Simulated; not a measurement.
`OC(F)([SiH3])[SeH]` + `N=C[SeH]` → `[SiH3]/N=C\[SeH]` + `OC(F)[SeH]`  (ligand exchange at the Si–C bond)

Isolated molecules relaxed with PBE0-D4/def2-TZVP; ΔE leaves out vibrations. CCSD(T)/CBS adds triple-zeta CCSD(T) − MP2 to the extrapolated MP2 energy (def2 sets, frozen cores). DFT in def2-TZVPP. For Se outer-core shells are correlated without core-valence functions, which leaves a few kJ/mol of doubt a bond. Scalar relativity is left out up to krypton. Each species was taken in one conformer, which may not be the lowest.

```json
{"level": "PBE0-D4", "ΔE (kJ/mol)": "-76.3", "difference from CCSD(T)/CBS": "-1.5"}
{"level": "ωB97M-V", "ΔE (kJ/mol)": "-72.3", "difference from CCSD(T)/CBS": "2.5"}
{"level": "B2PLYP", "ΔE (kJ/mol)": "-82.6", "difference from CCSD(T)/CBS": "-7.8"}
{"level": "HF/def2-TZVPP", "ΔE (kJ/mol)": "-91.3", "difference from CCSD(T)/CBS": "-16.5"}
{"level": "MP2/def2-TZVPP", "ΔE (kJ/mol)": "-81.2", "difference from CCSD(T)/CBS": "-6.4"}
{"level": "SCS-MP2/def2-TZVPP", "ΔE (kJ/mol)": "-80.8", "difference from CCSD(T)/CBS": "-6.0"}
{"level": "CCSD/def2-TZVPP", "ΔE (kJ/mol)": "-76.8", "difference from CCSD(T)/CBS": "-2.0"}
{"level": "HF/CBS(def2)", "ΔE (kJ/mol)": "-91.7", "difference from CCSD(T)/CBS": "-16.9"}
{"level": "MP2/CBS(def2)", "ΔE (kJ/mol)": "-79.9", "difference from CCSD(T)/CBS": "-5.1"}
{"level": "CCSD/CBS(def2)", "ΔE (kJ/mol)": "-75.5", "difference from CCSD(T)/CBS": "-0.7"}
{"level": "CCSD(T)/CBS", "ΔE (kJ/mol)": "-74.8", "difference from CCSD(T)/CBS": "0"}
```

Largest T1 diagnostic among the species: 0.013.

In def2-TZVPP, CCSD(T) changes the Hartree–Fock value by +15.2 kJ/mol (the triples alone add +0.7 kJ/mol) and MP2 changes it by +10.1 kJ/mol.

CCSD(T)/CBS has its own doubt, a few kJ/mol and more with outer-core shells, so smaller differences from it don't rank the levels.

Wall times of runs on species here (6 to 10 atoms): PBE0-D4/def2-TZVPP single point (4 runs), 1.5 to 12 s each; B97M-V/def2-TZVPP single point (3 runs), 4.6 to 29 s each; wB97M-V/def2-TZVPP single point (4 runs), 6.5 to 36 s each; PBE0-D4/def2-TZVP relaxation (4 runs), 13 s to 2 min each; CCSD(T)/def2-TZVPP single point (4 runs), 23 s to 5.4 min each; PBE0-D4/def2-TZVP vibrational analysis (3 runs), 45 s to 5.5 min each. They ran on 2 to 4 threads of various AMD EPYC and Arm Neoverse processors. The hosts were shared, so the times are rough. The program was a development build.
